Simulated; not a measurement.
**Four-centre ligand exchange**

Start structure (C3H16BNSi2, singlet), relaxed at PBE0-D4/def2-TZVP:

```xyz
23
angstrom
B -0.2009 -0.7968 0.0069
C 0.7322 -1.7785 0.8838
C -0.3397 -1.3045 -1.5210
C -1.6183 -0.4347 0.6878
H 1.6752 0.3620 -0.1812
N 0.7232 0.7044 -0.0575
Si 0.2900 1.6945 -1.4857
Si 0.6247 1.6303 1.4705
H 0.9039 -1.4487 1.9147
H 0.2534 -2.7609 0.9565
H 1.7161 -1.9577 0.4283
H 0.6200 -1.4632 -2.0283
H -0.9589 -0.6767 -2.1745
H -0.8371 -2.2805 -1.5021
H -2.2070 0.3092 0.1384
H -2.2251 -1.3468 0.7058
H -1.5621 -0.1025 1.7323
H 0.9435 1.1243 -2.6816
H -1.1794 1.7551 -1.5956
H 0.8193 3.0651 -1.2472
H 1.8186 2.5125 1.5303
H -0.5984 2.4584 1.3770
H 0.6070 0.7359 2.6426
```

The step: C₃H₉B ([CH3][B]([CH3])[CH3]) + Si₂NH₇ ([SiH3][NH][SiH3]) → C₂H₁₂BNSi₂ ([CH3][B]([CH3])[N]([SiH3])[SiH3]) + CH₄; bonds formed: C2–H5; dative contacts that become bonds: B1–N6; bonds broken: B1–C2, H5–N6. Basis: def2-TZVPP and def2-QZVPP; cores frozen in the correlated methods. Extrapolation: Hartree–Fock as exp(−7.88 √X), correlation as X^−2.97. Energies below are by CCSD(T) at an estimated basis limit (MP2 extrapolated from triple and quadruple zeta, plus CCSD(T) − MP2 in triple zeta).

What are the electronic barrier and the energy of the step, from the start structure to the end structure? (An estimate is asked for; the value comes from the calculation.)

The calculation gives: Barrier 126.7 kJ/mol; step energy -93.5 kJ/mol (downhill); reverse barrier, their difference, 220.3 kJ/mol. Barrier and step energy count from the start structure, the reverse barrier from the end structure.

The saddle point: One imaginary mode of 1304i cm⁻¹.
```csv
pair,start (Å),saddle (Å),end (Å)
B1–N6,1.76,1.67,1.44
C2–H5,2.57,1.39,1.09
B1–C2,1.61,1.81,3.57
H5–N6,1.02,1.31,2.96
```

Zero-point energy (harmonic, PBE0-D4): ZPE is 484.3 kJ/mol at the start and 472.5 kJ/mol at the saddle, so the barrier goes from 126.7 to 114.8 kJ/mol.

T1 diagnostic: at most 0.011.

The step is the kind of exchange with an N–H group that builds nitride films in atomic layer and chemical vapour deposition. Here a small cluster stands in for the surface site.

Labels in which every atom is bracketed show which atoms are joined, not bond orders.

For scale, one of the runs: CCSD(T)/def2-TZVPP, 463 basis functions, launched by `dft run in.yaml --threads 4 --pin off --events-out ev --progress --plain --max-ram 66560MiB --backend cuda --devices 0, --max-vram 37GiB`. Time: 29 s of wall clock on 4 CPU threads of an AMD EPYC 7R13 and a share of one NVIDIA H100; the host was shared. Peak host memory: 1.2 GiB.
